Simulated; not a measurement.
Reactions of C2H3ClInNO, SMILES `[CH3][In]([Cl])[N]=C=O`.

Program: an electronic-structure code. Geometries: PBE0-D4/def2-TZVP. ΔE: electronic, gas phase. CCSD(T)/CBS adds triple-zeta CCSD(T) − MP2 to the extrapolated MP2 energy (def2 sets, frozen cores). This one scheme is used for every species, atoms too. For atomizations the MP2-based limit and the directly extrapolated one differ by several kJ/mol either way, and by 10 to 25 for some Ge, Se and Sn compounds, so smaller differences from it don't rank the levels. DFT in def2-TZVPP. No spin–orbit coupling; open shells (•) take unrestricted orbitals. Spin–orbit coupling would lower the free atoms: a little for C, Cl, O; strongly for In. Elements past krypton have def2 core potentials. Bonds to As, In, Sn are less sure, by a few kJ/mol each and by 10 to 20 or more in all where they break to atoms, as the def2 sets lack core-valence functions. Scalar relativity is left out up to krypton. One conformer a species, not always the lowest.

```csv
reaction,B2PLYP (eV),r2SCAN-D4 (eV),MP2/CBS(def2) (eV),ωB97X-V (eV)
`[CH3][In]([Cl])[N]=C=O` + `ClC1C=C1` → `O=C=[N][In]([Cl])[Cl]` + `CC1C=C1`,-1.07,-1.04,-1.06,-1.09
`[CH3][In]([Cl])[N]=C=O` → 2 C• + Cl• + 3 H• + In• + N• + O•,36.07,36.69,37.74,36.64
`[CH3][In]([Cl])[N]=C=O` + `CCO` → `CC[O][In]([CH3])[Cl]` + `N=C=O`,0.35,0.29,0.35,0.35
`[CH3][In]([Cl])[N]=C=O` → Cl• + `[CH3][In][N]=C=O`•,3.91,3.99,4.41,4.18
`[CH3][In]([Cl])[N]=C=O` + `C[O][SnH3]` → `C[O][In]([CH3])[Cl]` + `O=C=[N][SnH3]`,0.02,0.03,0.04,0.04
`[CH3][In]([Cl])[N]=C=O` + `C[AsH][SiH3]` → `C[As](C)[SiH3]` + `O=C=[N][InH][Cl]`,0.25,0.21,0.26,0.19
`[CH3][In]([Cl])[N]=C=O` + `CCO[Si](C)(F)Cl` → `CC[O][In]([CH3])[Cl]` + `C[Si](F)(Cl)N=C=O`,0.53,0.49,0.52,0.56
`[CH3][In]([Cl])[N]=C=O` + `CNP` → `C[NH][In]([CH3])[Cl]` + `O=C=NP`,0.45,0.45,0.46,0.49
`[CH3][In]([Cl])[N]=C=O` + HCl → `O=C=[N][In]([Cl])[Cl]` + CH₄,-1.14,-1.16,-1.10,-1.15
`[CH3][In]([Cl])[N]=C=O` + H₂S → `[CH3][In]([SH])[Cl]` + `N=C=O`,-0.27,-0.35,-0.26,-0.25
```

Q: Give the CCSD(T)/CBS values in the same order. (An estimate is asked.)

A: Computed: -1.09, 36.44, 0.34, 4.18, 0.04, 0.24, 0.54, 0.47, -1.11, -0.24 eV.

Largest T1 diagnostic: 0.018, for `[CH3][In][N]=C=O`•.

Wall-clock times of runs on species here (2 to 15 atoms): PBE0-D4/def2-TZVPP single point (23 runs), 0.2 to 7.5 s each on 2 to 4 threads, plus one NVIDIA H100 GPU for 4 of the runs; PBE0-D4/def2-TZVP vibrational analysis (19 runs), 1.5 s to 3.1 min each on 2 to 4 threads, plus one NVIDIA H100 GPU for one of the runs. They ran on various AMD EPYC, Arm Neoverse and Intel Xeon processors (where recorded). Some hosts and some GPUs were shared with other jobs. The program was a development build.
